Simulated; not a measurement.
Values are calculated unless marked as measured or tabulated.
Md19+, 82 electrons, occupied as [Hg] 5f2 (the NIST ground configuration).

Level of theory: Dirac Kohn-Sham, LB94 model potential, spin-unpolarised, spherical densities, finite nucleus; open shells fill j = l - 1/2 first; Fermi nuclear charge, rms radius 5.89 fm (estimated from 0.836 A^(1/3) + 0.57 fm) (a radial shooting solver on a logarithmic mesh with Libxc functionals).

Energy parts (hartree):
| part | energy |
|---|---|
| kinetic | 46433.3638 |
| electron-nucleus | -93403.8383 |
| Hartree | 11830.1882 |
(The LB94 potential has no energy functional, so no total or exchange-correlation energy is given.)

Orbitals (lengths in bohr, moments of r in powers of bohr; r(max) is where P^2 peaks; r(90%) holds 90 % of the orbital's charge):
1s1/2: occ. 2; eigenvalue (hartree) -5388.698; r(max) 0.006772; <1/r> 146.6; <r> 0.01180; r(90%) 0.0221; small-component weight 1.59e-01
2s1/2: occ. 2; eigenvalue (hartree) -1057.883; r(max) 0.04178; <1/r> 37.95; <r> 0.04858; r(90%) 0.0775; small-component weight 3.83e-02
2p1/2: occ. 2; eigenvalue (hartree) -1026.470; r(max) 0.02883; <1/r> 38.11; <r> 0.03867; r(90%) 0.0664; small-component weight 3.87e-02
2p3/2: occ. 4; eigenvalue (hartree) -798.5593; r(max) 0.03905; <1/r> 25.46; <r> 0.05022; r(90%) 0.0817; small-component weight 3.12e-02
3s1/2: occ. 2; eigenvalue (hartree) -286.9629; r(max) 0.1187; <1/r> 13.63; <r> 0.1272; r(90%) 0.188; small-component weight 1.33e-02
3p1/2: occ. 2; eigenvalue (hartree) -272.0125; r(max) 0.1090; <1/r> 13.58; <r> 0.1186; r(90%) 0.180; small-component weight 1.33e-02
3p3/2: occ. 4; eigenvalue (hartree) -218.2584; r(max) 0.1290; <1/r> 10.22; <r> 0.1391; r(90%) 0.209; small-component weight 1.11e-02
3d3/2: occ. 4; eigenvalue (hartree) -194.4491; r(max) 0.09845; <1/r> 10.13; <r> 0.1193; r(90%) 0.186; small-component weight 1.10e-02
3d5/2: occ. 6; eigenvalue (hartree) -184.1998; r(max) 0.1036; <1/r> 9.526; <r> 0.1252; r(90%) 0.193; small-component weight 1.05e-02
4s1/2: occ. 2; eigenvalue (hartree) -88.51792; r(max) 0.2631; <1/r> 5.842; <r> 0.2742; r(90%) 0.393; small-component weight 5.00e-03
4p1/2: occ. 2; eigenvalue (hartree) -81.49161; r(max) 0.2579; <1/r> 5.752; <r> 0.2706; r(90%) 0.392; small-component weight 4.93e-03
4p3/2: occ. 4; eigenvalue (hartree) -66.84520; r(max) 0.2956; <1/r> 4.599; <r> 0.3095; r(90%) 0.446; small-component weight 4.07e-03
4d3/2: occ. 4; eigenvalue (hartree) -55.64893; r(max) 0.2821; <1/r> 4.435; <r> 0.3026; r(90%) 0.447; small-component weight 3.87e-03
4d5/2: occ. 6; eigenvalue (hartree) -53.05397; r(max) 0.2924; <1/r> 4.222; <r> 0.3135; r(90%) 0.462; small-component weight 3.68e-03
4f5/2: occ. 6; eigenvalue (hartree) -38.36056; r(max) 0.2427; <1/r> 4.000; <r> 0.2947; r(90%) 0.451; small-component weight 3.36e-03
4f7/2: occ. 8; eigenvalue (hartree) -37.62704; r(max) 0.2472; <1/r> 3.920; <r> 0.2999; r(90%) 0.458; small-component weight 3.28e-03
5s1/2: occ. 2; eigenvalue (hartree) -32.16003; r(max) 0.5292; <1/r> 2.720; <r> 0.5469; r(90%) 0.769; small-component weight 1.84e-03
5p1/2: occ. 2; eigenvalue (hartree) -29.18270; r(max) 0.5379; <1/r> 2.622; <r> 0.5597; r(90%) 0.793; small-component weight 1.75e-03
5p3/2: occ. 4; eigenvalue (hartree) -25.09341; r(max) 0.6100; <1/r> 2.181; <r> 0.6337; r(90%) 0.894; small-component weight 1.43e-03
5d3/2: occ. 4; eigenvalue (hartree) -20.60703; r(max) 0.6378; <1/r> 2.005; <r> 0.6731; r(90%) 0.963; small-component weight 1.25e-03
5d5/2: occ. 6; eigenvalue (hartree) -19.95756; r(max) 0.6585; <1/r> 1.925; <r> 0.6942; r(90%) 0.992; small-component weight 1.19e-03
6s1/2: occ. 2; eigenvalue (hartree) -15.59846; r(max) 1.006; <1/r> 1.391; <r> 1.015; r(90%) 1.40; small-component weight 7.15e-04
5f5/2: occ. 2; eigenvalue (hartree) -14.64357; r(max) 0.7179; <1/r> 1.646; <r> 0.7807; r(90%) 1.14; small-component weight 9.06e-04
5f7/2: occ. 0; eigenvalue (hartree) -14.49861; r(max) 0.7279; <1/r> 1.621; <r> 0.7906; r(90%) 1.15; small-component weight 8.87e-04

The highest occupied level is 5f5/2 at -398.47 eV. Summed over all electrons, <r^2> = 15.80 bohr^2, which gives a Langevin (diamagnetic) susceptibility term of -12.5 x 10^-6 cm^3/mol. The density falls to 0.001 e/bohr^3 at r = 1.96 bohr. For comparison, the ionisation energy in NIST's Atomic Spectra Database is 412 eV (theoretical). In exact Kohn-Sham theory the highest level is minus the ionisation energy, but local and semilocal functionals leave it too shallow, through self-interaction and a potential that decays too fast; potentials with the right tail come closer. The electron density at the nucleus is 1.331e+07 e/bohr^3.

Beside tabulated values, note that spin-unpolarised runs miss the spin-polarisation part of the exchange energy of open shells.

Time and hardware: the calculation behind this took 0.25 s (wall time) on one thread (processor not recorded).
